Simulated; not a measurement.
Reactions of `C=C(O)S[SiH3]`.

Isolated molecules relaxed with PBE0-D4/def2-TZVP; ΔE leaves out vibrations. CCSD(T)/CBS adds triple-zeta CCSD(T) − MP2 to the extrapolated MP2 energy (def2 sets, frozen cores). This one scheme is used for every species. One conformer a species, not always the lowest.

Question: Order these by ΔE at CCSD(T)/CBS, lowest first. (Best estimate.)
A. `C=C(O)S[SiH3]` → `O/C([SiH3])=C/S`
B. `C=C(O)S[SiH3]` + `CC(N)N` → `CC(N)N[SiH3]` + `C=C(O)S`
C. `C=C(O)S[SiH3]` + `NBO` → `NBO[SiH3]` + `C=C(O)S`
D. `C=C(O)S[SiH3]` + `[AlH3]` → `C=[C](O)[AlH2]` + `[SiH3]S`
E. `C=C(O)S[SiH3]` + `BO` → `BO[SiH3]` + `C=C(O)S`
F. `C=C(O)S[SiH3]` → `C=C(O)S` + `[SiH2]`
G. `C=C(O)S[SiH3]` + H₂ → `C=CS[SiH3]` + H₂O
H. `C=C(O)S[SiH3]` → `[SiH3]C1(S)CO1`

Answer: G (-19.1 kcal/mol), D (-10.3 kcal/mol), C (-7.6 kcal/mol), E (-5.7 kcal/mol), B (+3.0 kcal/mol), A (+16.9 kcal/mol), H (+33.2 kcal/mol), F (+70.0 kcal/mol).

Largest T1 diagnostic: 0.014, for `[SiH2]`.

Wall-clock times of runs on species here: PBE0-D4/def2-TZVP vibrational analysis (16 runs), 0.15 s to 3.6 min each. They ran on 2 to 4 threads of various AMD EPYC, Arm Neoverse and Intel Xeon processors (where recorded). Some shared hosts; development build.
